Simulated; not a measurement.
Species: Ba4+. Configuration: [Kr] 4d10 5s2 5p4. Method: Dirac Kohn-Sham, RPBE, spin-unpolarised, spherical densities, finite nucleus; open shells fill j = l - 1/2 first; Fermi nuclear charge, rms radius 4.8378 fm; computed with a radial shooting solver on a logarithmic mesh with Libxc functionals.

Radial electron density D(r) = 4 pi r^2 rho(r):

r (bohr)  D(r) (e/bohr)
0.001564          5.179
0.002053          8.056
0.002716          12.47
0.003594          18.84
0.004755          27.58
0.006241          38.37
0.008258          51.12
0.01093           63.51
0.01446           72.30
0.01898           74.44
0.02511           70.12
0.03322           65.25
0.04395           69.36
0.05769           83.85
0.07633           95.35
0.101             87.13
0.1336            70.95
0.1754            73.53
0.2321            81.47
0.3071            59.63
0.4063            31.25
0.5376            30.57
0.7057            31.28
0.9337            18.00
1.235             8.619
1.635             5.581
2.146             2.683
2.839            0.5916
3.756           0.05168
4.97           0.001281

D(r) has 4 maxima, at r = 0.0179, 0.0788, 0.225, 0.631 bohr, and minima at 0.0349, 0.148, 0.462 bohr, inside which lie 2.02, 11.23, 28.97 electrons.

Timing: the run behind this took 0.19 s of wall time on one thread (processor not recorded).
